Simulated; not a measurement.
Results of a calculation; reference values are marked as such.
Species: Ni+. Configuration: [Ar] 3d8 4p1 (not the ground configuration). Level of theory: scalar-relativistic Kohn-Sham, PBE, spin-polarised, spherical densities, finite nucleus; open shells are filled with parallel spins first; Fermi nuclear charge, rms radius 3.7757 fm (a radial shooting solver on a logarithmic mesh with Libxc functionals).

Normalised radial functions P(r) = r R(r), r in bohr:

r,3p up,3d down,4p down
0.002047,0.0012,0.0000,0.0003
0.003103,0.0026,0.0000,0.0006
0.004703,0.0056,0.0000,0.0013
0.007073,0.0120,0.0001,0.0027
0.01072,0.0257,0.0003,0.0058
0.01625,0.0538,0.0008,0.0121
0.02464,0.1086,0.0027,0.0245
0.03705,0.2044,0.0081,0.0461
0.05616,0.3566,0.0240,0.0803
0.08514,0.5398,0.0656,0.1211
0.128,0.6431,0.1595,0.1428
0.1941,0.4630,0.3442,0.0985
0.2942,-0.1459,0.6199,-0.0433
0.446,-0.9175,0.8911,-0.2082
0.6707,-1.2197,0.9830,-0.2180
1.017,-0.8538,0.8211,0.0173
1.541,-0.3242,0.5237,0.3666
2.318,-0.0612,0.2517,0.5919
3.513,-0.0040,0.0779,0.5290
5.325,-0.0001,0.0117,0.2486
8.073,0.0000,0.0006,0.0545

3p up: eigenvalue -83.066 eV, 1 radial node at r = 0.272 bohr, <r> = 0.778 bohr, 90 % of the charge inside 1.20 bohr. 3d down: eigenvalue -18.217 eV, 0 radial nodes, <r> = 0.991 bohr, 90 % of the charge inside 1.74 bohr. 4p down (empty): eigenvalue -7.476 eV, 2 radial nodes at r = 0.265, 0.994 bohr, <r> = 3.17 bohr, 90 % of the charge inside 4.80 bohr.

The calculation behind this took 0.22 s (wall time) on one thread (processor not recorded).
